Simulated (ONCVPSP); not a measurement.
PBEsol ONCV dataset for Th (Z = 90), scalar-relativistic all-electron reference.

The input file (ONCVPSP 4.0.1):

```
# ATOM AND REFERENCE CONFIGURATION
# atsym  z   nc   nv     iexc    psfile
  Th 90.00   13    4  -116133      upf
#
#   n    l    f
    1    0    2.00
    2    0    2.00
    2    1    6.00
    3    0    2.00
    3    1    6.00
    3    2   10.00
    4    0    2.00
    4    1    6.00
    4    2   10.00
    4    3   14.00
    5    0    2.00
    5    1    6.00
    5    2   10.00
    6    0    2.00
    6    1    6.00
    6    2    2.00
    7    0    2.00
#
# PSEUDOPOTENTIAL AND OPTIMIZATION
# lmax
    3
#
#   l,   rc,      ep,       ncon, nbas, qcut
    0    2.25    0.00    4    8    4.60
    1    2.40    0.00    4    8    4.40
    2    1.05    0.00    4    7    9.00
    3    2.35    0.08    4    7    4.30
#
# LOCAL POTENTIAL
# lloc, lpopt,  rc(5),   dvloc0
    4    2    0.85    1.00
#
# VANDERBILT-KLEINMAN-BYLANDER PROJECTORs
# l, nproj, debl
    0    2    0.90
    1    2    1.00
    2    2    3.00
    3    1    3.10
#
# MODEL CORE CHARGE
# icmod, fcfact, rcfact
    0    0.00    0.00
#
# LOG DERIVATIVE ANALYSIS
# epsh1, epsh2, depsh
   -3.00    5.00    0.02
#
# OUTPUT GRID
# rlmax, drl
    6.00    0.01
#
# TEST CONFIGURATIONS
# ncnf
    4
# nvcnf
#   n    l    f
    4
    6    0    2.00
    6    1    6.00
    6    2    2.00
    7    0    1.00
#
    4
    6    0    2.00
    6    1    6.00
    6    2    2.00
    7    0    0.00
#
    4
    6    0    2.00
    6    1    6.00
    6    2    1.00
    7    0    0.00
#
    4
    6    0    2.00
    6    1    6.00
    6    2    1.00
    7    0    2.00
#
```

Command:

```bash
oncvpsp.x < Th.dat > Th.out
```

Output (shortened: citation, most of the input echo, consistency checks and plot data are left out):

```
[... start of the log left out ...]
WARNING wellstate: localized bound state found for n= 5 l= 3
WARNING this state with energy -0.14106523
WARNING will be used for the first projector

Calculating optimized projector #   1

 for l=   3

    Fraction of norm inside rc  0.856122
    Optimizing pswf for qcut=   4.30 a_B^-1,  ecut=   9.27 Ha
    Residual kinetic energy error=  1.86D-01 Ha

    Energy error per electron        Cutoff
         Ha          eV             Ha
         0.01000     0.27211       32.36
         0.00100     0.02721       38.20
         0.00010     0.00272       51.65
         0.00001     0.00027       80.65

Construct Vanderbilt / Kleinmman-Bylander projectors

B matrix Hermiticity error, ll=   0
   1   2    1.4670E-04

  Orthonormal projector coefficients  1.4229E+01  1.1838E+00

B matrix Hermiticity error, ll=   1
   1   2    9.6168E-05

  Orthonormal projector coefficients  1.0456E+01  8.8249E-01

B matrix Hermiticity error, ll=   2
   1   2    2.1569E-04

  Orthonormal projector coefficients  7.5557E+00  2.9564E+00
oncvpsp: lschvkbb ERROR   3   2 100
```

The run stopped because the bound-state solver with the separable projectors failed.

The run took about 2.4 s on one core of a shared server CPU.
